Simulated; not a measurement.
Born–Oppenheimer molecular dynamics of CH9BN2S (14 atoms, charge 0, multiplicity 1). It starts at the highest image of a converged band. Of that band: The profile has 2 maxima (images 3, 6) with wells between them (image 5): this band takes more than one step, which may be the mechanism or a detour left from its start path. A vibrational analysis at the climbing image gives one clearly imaginary mode, 620i cm⁻¹: a first-order saddle point.

Theory: RKS PBE/def2-SVP.

```
ensemble                      : NVE (velocity Verlet)
time step                     : 0.5 fs
steps asked                   : 200
starting velocities drawn for : 300 K
seed                          : 4877
```

First frame:

```xyz
14
Properties=species:S:1:pos:R:3
B -0.122 0.136 0.027
N -0.125 0.028 1.592
H -0.927 -0.463 2.009
H 0.747 -0.337 1.997
C 1.298 0.140 -0.675
H 1.716 -0.893 -0.707
H 1.236 0.501 -1.721
H 2.034 0.785 -0.154
N -1.285 -0.389 -0.614
H -2.205 -0.357 -0.172
H -1.364 -0.291 -1.628
S -0.385 2.648 0.591
H -1.746 2.575 0.617
H -0.223 1.227 1.651
```

Problem. What does the run give?

Solution. The run went to its last step.

```json
{
  "steps done": "200",
  "time covered": "100 fs",
  "mean temperature over the second half": "576 K",
  "spread of the potential energy over the second half": "6.7 meV per atom",
  "mean potential energy of the second half above the start": "-30.5 meV per atom"
}
```

The conserved energy stayed within 0.31 meV per atom of its start (net change 0.12 meV per atom), so the integration is sound. The kinetic energy rose, since the run started high on the potential surface and went downhill. It ends in pieces (CH7BN2 + H2S), so much of that is their flight and rotation, not heat. A run of 0.1 ps of so small a system gives no equilibrium averages. The orbitals stay closed-shell, which can raise the energy where a bond breaks towards radicals; this wasn't checked here.

Problem. What happens to the structure?

Solution. Between its relaxed ends the band would form B1–S12, N2–H14 and break B1–N2, S12–H14. These pairs go: B1–S12 2.59 → 4.38 Å, N2–H14 1.20 → 3.19 Å, B1–N2 1.57 → 1.43 Å, S12–H14 1.78 → 1.51 Å. In the last frame they stand as before the step (other bonds may differ from the relaxed reactants and products). It ends as CH7BN2 + H2S. Pairs count as bonded within 1.25 times the sum of covalent radii (0.12 Å more for H–H). Another seed would give other details.

Problem. How do temperature and energy run in time?

Solution. 
```csv
time (fs),T (K),potential energy less start (eV),conserved less start (meV/atom)
0,300,0.000,0.00
5,213,0.136,0.06
10,190,0.171,0.04
15,217,0.131,0.12
20,328,-0.042,0.07
25,302,-0.001,0.18
30,383,-0.125,0.20
35,565,-0.410,0.09
40,518,-0.337,0.13
45,444,-0.220,0.23
50,623,-0.500,0.00
55,622,-0.500,0.01
60,532,-0.357,0.15
65,590,-0.448,0.13
70,672,-0.576,0.04
75,634,-0.517,0.07
80,500,-0.307,0.16
85,514,-0.331,0.12
90,630,-0.513,-0.09
95,639,-0.527,-0.10
100,507,-0.319,0.12
```

Time of the run: 2.1 min on 4 threads of Intel(R) Xeon(R) 6975P-C (Granite Rapids), with other jobs on the host, peak memory 0.17 GiB.
